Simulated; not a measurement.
Br₂ beside CH₃I: relaxation of the pair.

The input file, in.yaml:

```yaml
crystal:
  periodic: [false, false, false]
  atoms:
    - {symbol: Br, position_ang: [-0.451873, -0.590099, -4.265245]}
    - {symbol: Br, position_ang: [-0.901781, 0.263648, -2.062217]}
    - {symbol: C, position_ang: [0.456085, -0.076647, 1.315767]}
    - {symbol: I, position_ang: [-1.225915, 1.213698, 0.882167]}
    - {symbol: H, position_ang: [0.115360, -1.113762, 1.158265]}
    - {symbol: H, position_ang: [1.256907, 0.196729, 0.608311]}
    - {symbol: H, position_ang: [0.751218, 0.106432, 2.362950]}
basis:
  gaussian: {orbitals: def2-TZVP}
hamiltonian: {xc: pbe0, dispersion: d4}
relax: {f_tol: 0.005, max_steps: 200}
```

An equivalent command:

```bash
dft run in.yaml --threads 3 --pin off --events-out ev --progress --plain --backend cuda --devices 0,
```

The run's output:

```
Functional definition: PBE0
  name "PBE0"
  cite "Adamo & Barone, J. Chem. Phys. 110, 6158 (1999) doi:10.1063/1.478522"
  cite "Perdew, Burke & Ernzerhof, Phys. Rev. Lett. 77, 3865 (1996) doi:10.1103/PhysRevLett.77.3865"
  parent pbe
  parameter a = 0.25
  parameter kappa = 0.804
  parameter beta = 0.06672455060314922
  exchange = (1 - a)*pbe_x(kappa = kappa, mu = beta*pi^2/3) + a*exact_x
  correlation = pbe_c(beta = beta)
1556 factors; their error is unknown
mean field evaluation 1: about -149257.3279 eV, gradient 4.3e1 eV
mean field evaluation 2: about -149252.8431 eV, gradient 5.7e1 eV
mean field evaluation 4: about -149261.6360 eV, gradient 2.7e0 eV
mean field evaluation 8: about -149262.7866 eV, gradient 9.4e-1 eV
mean field evaluation 16: about -149262.7872 eV, gradient 1.3e-4 eV
mean field -149262.78719671 eV, -5485.3062555282 hartree, gradient 1.1e-5 eV, S^2 0.000000; 0 other end points of the search recorded, 0 dependent functions left out
the calculation of the forces begins
reference -149262.78722667 eV, -5485.3062566290 hartree; 52, 52 occupied and 143, 143 virtual orbitals, 1556 factors
relax step   1: F+E_penalty+E_count = -149262.94364122 eV  Δ(F+E_penalty+E_count) = +0.000e0 eV  max|allowed force component| = 6.748e-1 eV/Å  Δτ_max = 0.0000 Å  (31 SCF iters, accepted)
relax step   2: F+E_penalty+E_count = -149262.96779827 eV  Δ(F+E_penalty+E_count) = -2.416e-2 eV  max|allowed force component| = 3.443e-1 eV/Å  Δτ_max = 0.1367 Å  (33 SCF iters, accepted)
relax step   3: F+E_penalty+E_count = -149262.99493040 eV  Δ(F+E_penalty+E_count) = -2.713e-2 eV  max|allowed force component| = 7.421e-2 eV/Å  Δτ_max = 0.0956 Å  (33 SCF iters, accepted)
relax step   4: F+E_penalty+E_count = -149262.99582567 eV  Δ(F+E_penalty+E_count) = -8.953e-4 eV  max|allowed force component| = 1.515e-1 eV/Å  Δτ_max = 0.0631 Å  (33 SCF iters, accepted)
relax step   5: F+E_penalty+E_count = -149262.99672923 eV  Δ(F+E_penalty+E_count) = -9.036e-4 eV  max|allowed force component| = 2.550e-2 eV/Å  Δτ_max = 0.0263 Å  (34 SCF iters, accepted)
relax step   6: F+E_penalty+E_count = -149262.99678576 eV  Δ(F+E_penalty+E_count) = -5.653e-5 eV  max|allowed force component| = 1.392e-2 eV/Å  Δτ_max = 0.0069 Å  (35 SCF iters, accepted)
relax step   7: F+E_penalty+E_count = -149262.99683688 eV  Δ(F+E_penalty+E_count) = -5.112e-5 eV  max|allowed force component| = 2.685e-3 eV/Å  Δτ_max = 0.0121 Å  (34 SCF iters, accepted)
relax step   8: F+E_penalty+E_count = -149262.99688046 eV  Δ(F+E_penalty+E_count) = -4.358e-5 eV  max|allowed force component| = 1.179e-2 eV/Å  Δτ_max = 0.0266 Å  (34 SCF iters, accepted)
relax step   9: F+E_penalty+E_count = -149262.99689203 eV  Δ(F+E_penalty+E_count) = -1.157e-5 eV  max|allowed force component| = 9.001e-3 eV/Å  Δτ_max = 0.0061 Å  (35 SCF iters, accepted)
relax step  10: F+E_penalty+E_count = -149262.99691971 eV  Δ(F+E_penalty+E_count) = -2.768e-5 eV  max|allowed force component| = 1.549e-2 eV/Å  Δτ_max = 0.0244 Å  (34 SCF iters, accepted)
relax step  11: F+E_penalty+E_count = -149262.99692639 eV  Δ(F+E_penalty+E_count) = -6.675e-6 eV  max|allowed force component| = 1.493e-2 eV/Å  Δτ_max = 0.0094 Å  (34 SCF iters, accepted)
relax step  12: F+E_penalty+E_count = -149262.99692493 eV  Δ(F+E_penalty+E_count) = +1.461e-6 eV  max|allowed force component| = 1.353e-2 eV/Å  Δτ_max = 0.0236 Å  (34 SCF iters, rejected (line search))
relax step  13: F+E_penalty+E_count = -149262.99693753 eV  Δ(F+E_penalty+E_count) = -1.114e-5 eV  max|allowed force component| = 3.100e-3 eV/Å  Δτ_max = 0.0115 Å  (34 SCF iters, accepted)
relax step  14: F+E_penalty+E_count = -149262.99693598 eV  Δ(F+E_penalty+E_count) = +1.549e-6 eV  max|allowed force component| = 2.823e-3 eV/Å  Δτ_max = 0.0115 Å  (33 SCF iters, accepted)
Total energy: -149262.99696590 eV, -5485.3139644037 hartree
Atom 0 at    -0.515835    -0.617776    -4.240037 Å, force    -0.000021     0.001620     0.000098 eV/Å
Atom 1 at    -0.888027     0.238557    -2.102481 Å, force     0.000361    -0.002823     0.001279 eV/Å
Atom 2 at     0.459231    -0.064612     1.318249 Å, force    -0.002352     0.001243    -0.001405 eV/Å
Atom 3 at    -1.174570     1.224372     0.875490 Å, force    -0.000218     0.001686    -0.000157 eV/Å
Atom 4 at     0.152121    -1.071862     1.055705 Å, force    -0.000402    -0.002734    -0.000388 eV/Å
Atom 5 at     1.298464     0.263710     0.713532 Å, force     0.002494     0.000884    -0.001512 eV/Å
Atom 6 at     0.668617     0.027611     2.379539 Å, force     0.000139     0.000123     0.002085 eV/Å
Dipole moment:     0.239096    -0.047942     0.629772 e Å

[the SCF lines of later steps are left out]
```

The lines “mean field evaluation” count trial sets of orbitals through the whole run, from several starts and some on an approximate energy, so they need not fall steadily or lie above the final value.

Hardware: 3 CPU threads and a share of one NVIDIA H100, shared host. Wall time 24 s; peak host memory 0.93 GiB.
